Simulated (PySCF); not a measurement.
## Structure elucidation problem

The spectra below were simulated for a compound C7H10O.

$^{1}$H NMR (400 MHz, computed): δ 6.39 (m, 1H), 5.63 (m, 1H), 4.05 (m, 1H), 3.60 (s, 3H), 1.97 (m, 1H), 1.88 (m, 1H), 1.01 (m, 1H), -0.28 (m, 1H).

$^{13}$C{$^{1}$H} NMR (computed): δ 146.7 (CH), 138.0 (CH), 92.0 (CH), 58.0 (CH3), 27.5 (CH), 25.7 (CH), 24.0 (CH2).

Theoretical values (PySCF): coordinates at the GFN2-xTB level, shieldings: GIAO PBE0/pcSseg-1. Single conformer, relativity neglected, no solvent, fast rotation and ring inversion assumed for equivalent nuclei.

References, each an isolated molecule treated in the same way: TMS for $^{1}$H (31.72 ppm), $^{13}$C (186.93 ppm).

Task: Propose a structure and justify it.

Result: 
1. Rings plus π bonds: 3 (2 rings in the answer).
2. 7 carbon signals for 7 carbons: no two carbons are equivalent.
3. Carbon types of the structure: 5 × CH, 1 × CH2, 1 × CH3, which accounts for all hydrogens.
4. δC 146.7, 138.0: alkene CH; as expected for a trigonal carbon in a double bond.
5. δC 92.0: allylic sp3 CH bonded to O; pulled downfield by the heteroatom.
6. δC 58.0: methyl carbon bonded to O; pulled downfield by the heteroatom.
7. δC 27.5, 25.7, 24.0: three-membered-ring carbon; carbons of three-membered rings are unusually shielded.
8. δH 6.39, 5.63: hydrogen on an alkene CH; olefinic region.
9. δH 4.05: hydrogen on an allylic sp3 CH bonded to O; its carbon carries O, which withdraws density.
10. δH 3.60: hydrogen on a methyl carbon bonded to O; its carbon carries O, hence the downfield position.

These data were computed for `C1=C[C@H]2C[C@H]2[C@@H]1OC`.

This is the structure that produced the data.

Shifts are as computed. Against solution values, carbons near 30 ppm lie about +3 ppm off and those near 130 ppm about +5 ppm. Of 1211 compounds with measured shifts, 218 miss one by over three times the rms of a fit or turn the order of signals round; such compounds aren't used in these exercises. No couplings were computed; multiplicities are counted from neighbouring protons, with m where these are inequivalent, close in shift, in a saturated or five-membered ring or joined by F or P, and br s for small geminal =CH2 splittings.

Run time: the PBE0/pcSseg-1 NMR shielding run behind this (18 atoms in its input) took 25 s of wall time on one thread of Arm Neoverse V2, with a peak memory of 0.87 GiB. The host was shared with other jobs, which can slow a run.
